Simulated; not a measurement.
Results of a calculation; reference values are marked as such.
Pa52+, configuration [Kr] 4d2 6s1 (not the ground configuration).

Code: a radial shooting solver on a logarithmic mesh with Libxc functionals. Model: scalar-relativistic Kohn-Sham, PBEsol, spin-polarised, spherical densities, finite nucleus; open shells are filled with parallel spins first (spin-orbit coupling, left out, can overturn this in heavy ions); Fermi nuclear charge, rms radius 5.6995 fm.

Energy parts (hartree):
| part | energy |
|---|---|
| total | -25128.3358 |
| kinetic | 29721.0907 |
| electron-nucleus | -59334.1411 |
| Hartree | 4826.5246 |
| exchange-correlation | -341.8100 |

Orbitals (lengths in bohr, moments of r in powers of bohr; r(max) is where P^2 peaks; r(90%) holds 90 % of the orbital's charge):
| orbital | occ. | eigenvalue (hartree) | r(max) | <r> | r(90%) |
|---|---|---|---|---|---|
| 1s up | 1 | -4249.913 | 0.008294 | 0.01388 | 0.0257 |
| 1s down | 1 | -4249.895 | 0.008294 | 0.01388 | 0.0257 |
| 2s up | 1 | -874.8477 | 0.04913 | 0.05825 | 0.0909 |
| 2s down | 1 | -874.7252 | 0.04913 | 0.05824 | 0.0909 |
| 2p up | 3 | -747.1468 | 0.04184 | 0.05408 | 0.0884 |
| 2p down | 3 | -747.0404 | 0.04183 | 0.05408 | 0.0884 |
| 3s up | 1 | -293.1300 | 0.1382 | 0.1486 | 0.218 |
| 3s down | 1 | -293.0535 | 0.1382 | 0.1486 | 0.218 |
| 3p up | 3 | -257.2864 | 0.1403 | 0.1519 | 0.227 |
| 3p down | 3 | -257.2023 | 0.1403 | 0.1518 | 0.226 |
| 3d up | 5 | -226.5599 | 0.1143 | 0.1375 | 0.212 |
| 3d down | 5 | -226.4485 | 0.1143 | 0.1375 | 0.212 |
| 4s up | 1 | -136.3014 | 0.2940 | 0.2986 | 0.422 |
| 4s down | 1 | -135.9835 | 0.2940 | 0.2986 | 0.423 |
| 4p up | 3 | -123.1144 | 0.3081 | 0.3120 | 0.445 |
| 4p down | 3 | -122.8006 | 0.3080 | 0.3121 | 0.445 |
| 4d up | 2 | -110.9142 | 0.3021 | 0.3093 | 0.449 |
| 4d down | 0 | -110.5992 | 0.3020 | 0.3094 | 0.450 |
| 6s up | 1 | -50.88295 | 0.8324 | 0.7795 | 1.07 |

The highest occupied level is 6s up at -1384.6 eV. The configuration is held as typed, so some empty levels lie below it. The density falls to 0.001 e/bohr^3 at r = 1.43 bohr. Summed over all electrons, <r^2> = 2.219 bohr^2, which gives a Langevin (diamagnetic) susceptibility term of -1.76 x 10^-6 cm^3/mol. The spin density at the nucleus is 6972 e/bohr^3 (1s 12, 2s -53, 3s -13, 4s 4, 6s 7021).

The calculation behind this needed 0.25 s on one thread (processor not recorded).
